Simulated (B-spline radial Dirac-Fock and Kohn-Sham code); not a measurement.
## Diagram lines of Ac⁶⁵⁺

System: the Ac⁶⁵⁺ ion in the configuration [Ar] 3d6.

The run's input, task.json:

```json
{"items": [{
  "Z": 89,
  "q": 65,
  "cfg": [[1, 0, 2], [2, 0, 2], [2, 1, 6], [3, 0, 2], [3, 1, 6], [3, 2, 6]],
  "A": 227,
  "rrms": 5.6697,
  "do": ["binding"]
}]}
```

Launch: `python xray_run.py task.json out`

Calculated with a radial finite-basis atomic code, using ΔSCF Dirac-Fock with Breit, self-energy and vacuum polarisation, finite nucleus, configuration average. A line energy is the difference of two single-hole energies; the list is a selection of electric-dipole transitions between resolved j subshells. Correlation energy is missing from these numbers.

```
 line  energy (keV)  wavelength (Å)
 K-M3       103.447         0.11985
 K-M2       102.632         0.12080
 K-L3        91.021         0.13622
 K-L2        87.775         0.14125
L1-M3        16.406         0.75571
L1-M2        15.592         0.79519
L2-M1        14.544         0.85247
L3-M1        11.298          1.0974
```
